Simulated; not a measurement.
C3H7BSi can be A, `C=CB1C[SiH2]1`, or B, `BC([SiH3])C#C`.

Isolated molecules relaxed with PBE0-D4/def2-TZVP; ΔE leaves out vibrations. CBS: MP2 limit from def2 TZ/QZ plus the TZ coupled-cluster correction, frozen cores. DFT in def2-TZVPP. One conformer a species, not always the lowest.

**Question.** Which isomer does CCSD(T)/CBS put lower? Give the gap. (Estimate.)

**Answer.** The calculation gave: A, by 5.6 kcal/mol.

**Question.** Give E(B) − E(A) in kcal/mol with HF/def2-TZVPP, r2SCAN-D4, PBE-D4, ωB97M-V, CCSD/def2-TZVPP, B2PLYP, CCSD(T)/def2-TZVPP. (An estimate is asked.)

**Answer.** The program gave: HF/def2-TZVPP -3.1, r2SCAN-D4 10.9, PBE-D4 13.6, ωB97M-V 6.6, CCSD/def2-TZVPP 4.0, B2PLYP 5.0, CCSD(T)/def2-TZVPP 5.4. The order is the other way round with HF/def2-TZVPP.

Largest T1 diagnostic: 0.013.

From PBE to PBE0 (25 % exact exchange), in def2-TZVPP and without D4, E(B) − E(A) moves by −1.7 kcal/mol. In def2-TZVPP, CCSD(T) changes the Hartree–Fock value by +8.4 kcal/mol (the triples alone add +1.4 kcal/mol) and MP2 changes it by +6.1 kcal/mol.

Wall-clock times of runs on species here (12 atoms): PBE-D4/def2-TZVPP single point (2 runs), 1 to 2.7 s each; CCSD(T)/def2-TZVPP single point (2 runs), 35 s to 2.4 min each. They ran on 4 threads of AMD EPYC 9R45 or Arm Neoverse V2. The hosts were shared with other jobs. The program was a development build.
